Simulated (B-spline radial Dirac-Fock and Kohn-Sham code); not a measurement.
## Energy-loss ionisation edge O1 (5s) of Db

System: the Db atom in the configuration [Rn] 5f14 6d3 7s2 (predicted ground configuration). The computed values come from a radial finite-basis atomic code: the first Born approximation with generalised oscillator strengths from a Dirac-Hartree-Slater potential (longitudinal and transverse terms; continuum final states only, so no white lines or fine structure). The edge is taken at 562.3 eV (orbital energy of the model).

Generalised oscillator strength df/dE of the whole subshell in 10⁻³ per eV, against momentum transfer:

```csv
q (1/a₀),30 eV above,65 eV above,80 eV above,100 eV above
0.0400,0.329,0.306,0.295,0.284
0.0695,0.330,0.306,0.295,0.284
0.121,0.330,0.306,0.295,0.284
0.210,0.331,0.307,0.296,0.285
0.365,0.336,0.311,0.299,0.288
0.634,0.351,0.321,0.309,0.296
1.10,0.401,0.359,0.343,0.326
1.91,0.610,0.519,0.489,0.456
3.33,1.45,1.28,1.24,1.20
5.78,2.09,2.30,2.49,2.78
10.0,0.115,0.202,0.282,0.429
17.5,0.00288,0.00298,0.00306,0.00321
30.3,5.20e-05,6.73e-05,7.25e-05,8.13e-05
```

As q goes to zero the values tend to the optical oscillator strength. At 100 eV above the edge the largest value on this grid is at q = 5.78 per a₀; a free electron at rest would take up the loss of 662 eV at q = 6.98 per a₀, where the Bethe ridge forms once the loss is well above the edge energy.
